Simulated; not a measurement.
Input (wB97X-V/def2-TZVPD):

Input:
```yaml
crystal:
  periodic: [false, false, false]
  atoms:
    - {symbol: C, position_ang: [-0.57153523, 0.14375636, 0.12078110]}
    - {symbol: N, position_ang: [0.73489764, -0.28738991, -0.23340796]}
    - {symbol: H, position_ang: [-0.87698954, 0.12027364, 1.22000294]}
    - {symbol: H, position_ang: [-1.32437512, -0.51032725, -0.36254457]}
    - {symbol: H, position_ang: [-0.90475479, 1.19114357, -0.18595523]}
    - {symbol: H, position_ang: [1.39104735, 0.34810127, 0.23766597]}
basis:
  gaussian:
    orbitals: def2-TZVPD
hamiltonian:
  xc: {name: wB97X-V}
total_charge: -1
output: {forces: true}
```

End of the output:

```
WARN dft: RAYON_NUM_THREADS=1 ignored (pool sized by the plan → 1); use --threads N
Functional definition: wB97X-V
integrals: 0.03 GiB planned
557 factors; their error is unknown
integrals: 0.06 GiB planned
230 factors; integrals over basis functions are off by at most 8.4e-6 eV
mean field: 0.38 GiB planned
mean field evaluation 1: about -2589.4763 eV, gradient 2.1e1 eV
mean field evaluation 2: about -2589.5629 eV, gradient 2.3e1 eV
mean field evaluation 4: about -2590.5924 eV, gradient 6.9e-1 eV
mean field evaluation 8: about -2590.5880 eV, gradient 4.9e-2 eV
mean field evaluation 16: about -2590.5880 eV, gradient 3.8e-5 eV
mean field -2590.58804865 eV, -95.2023548244 hartree, gradient 3.8e-5 eV, S^2 0.000000; 0 other end points of the search recorded, 0 dependent functions left out
the calculation of the forces begins
reference -2590.58804687 eV, -95.2023547588 hartree; 9, 9 occupied and 101, 101 virtual orbitals, 557 factors
Total energy: -2590.58804687 eV, -95.2023547588 hartree
Atom 0 at    -0.571535     0.143756     0.120781 Å, force    -0.640088     0.199055     0.164254 eV/Å
Atom 1 at     0.734898    -0.287390    -0.233408 Å, force     0.323292     0.163803     0.118379 eV/Å
Atom 2 at    -0.876990     0.120274     1.220003 Å, force     0.180613    -0.054035    -0.174697 eV/Å
Atom 3 at    -1.324375    -0.510327    -0.362545 Å, force    -0.001490    -0.001629    -0.001211 eV/Å
Atom 4 at    -0.904755     1.191144    -0.185955 Å, force     0.183861    -0.179305    -0.010228 eV/Å
Atom 5 at     1.391047     0.348101     0.237666 Å, force    -0.046189    -0.127889    -0.096497 eV/Å
Dipole moment:    -0.428994     0.319987     0.252195 e Å
```
